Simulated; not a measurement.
Species: Ra73+. Configuration: [Ne] 3s2 3p3 (the NIST ground configuration). Method: scalar-relativistic Kohn-Sham, SCAN, spin-unpolarised, spherical densities, finite nucleus; meta-GGA in the generalised Kohn-Sham scheme; Fermi nuclear charge, rms radius 5.7211 fm; computed with a radial shooting solver on a logarithmic mesh with Libxc functionals.

Normalised radial functions P(r) = r R(r), r in bohr:

r              1s      2p
0.0008769  2.4792  0.0274
0.00108    2.8592  0.0384
0.00134    3.3004  0.0544
0.001663   3.7882  0.0771
0.002064   4.3180  0.1091
0.002541   4.8588  0.1521
0.003154   5.4358  0.2143
0.003914   6.0030  0.3009
0.004858   6.5239  0.4202
0.005981   6.9367  0.5758
0.007423   7.2173  0.7911
0.009213   7.2850  1.0736
0.01143    7.0819  1.4335
0.01408    6.5957  1.8568
0.01747    5.7913  2.3682
0.02169    4.7369  2.9220
0.02691    3.5490  3.4596
0.03314    2.4251  3.8782
0.04113    1.4333  4.1018
0.05104    0.7179  4.0095
0.06335    0.2930  3.5546
0.07862    0.0927  2.7929
0.0968     0.0227  1.9235
0.1201     0.0036  1.0914
0.1491     0.0004  0.4946
0.1851     0.0000  0.1695
0.2278     0.0000  0.0437
0.2828     0.0000  0.0070
0.3509     0.0000  0.0007
0.4356     0.0000  0.0000

1s: eigenvalue -110831 eV, 0 radial nodes, <r> = 0.0146 bohr, 90 % of the charge inside 0.0268 bohr. 2p: eigenvalue -22534 eV, 0 radial nodes, <r> = 0.0556 bohr, 90 % of the charge inside 0.0907 bohr.

Cost: the calculation behind this took 0.07 s of wall time on one thread (processor not recorded).
